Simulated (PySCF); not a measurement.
C$_{2}$H$_{7}$MgNSe (SMILES C[N](C)[Mg][SeH]), singlet, at a GFN2-xTB geometry (such geometries of metal compounds can be far from the true shape).

PySCF was given this input:
```python
from pyscf import gto, scf, dft

mol = gto.M(
    atom='''
Mg   -1.14585058   -0.56301030   -0.02421524
N    -1.51788994    1.12090082   -0.91793187
C    -0.72200424    1.20173912   -2.11524175
C    -1.16350401    2.19095296   -0.02277569
H    -0.90249933    2.15943356   -2.61804555
H     0.36907265    1.13965708   -1.91582271
H    -1.00481367    0.39122012   -2.79449454
H    -0.09445828    2.16692162    0.28065883
H    -1.33674135    3.15785997   -0.50985370
H    -1.78693913    2.13418549    0.87555260
Se    1.15784688   -0.89379434    0.73323536
H     1.07807092   -2.20660505    1.29621336
''',
    basis='sto-3g',
    verbose=4,
    max_memory=1800,
)

mf = dft.RKS(mol)
mf.xc = 'camb3lyp'
mf = mf.density_fit(auxbasis='def2-universal-jkfit')
mf.kernel()
```

What does this run give for the Mulliken (on the basis functions themselves) charges in atom order, HOMO-LUMO gap, number of basis functions?


| Item | Result |
|---|---|
| Mulliken (on the basis functions themselves) charges in atom order | Mg1 0.90, N2 -0.45, C3 -0.16, C4 -0.17, H5 0.06, H6 0.05, H7 0.05, H8 0.05, H9 0.06, H10 0.05, Se11 -0.39, H12 -0.05 |
| HOMO-LUMO gap | 6.66 eV |
| number of basis functions | 49 |
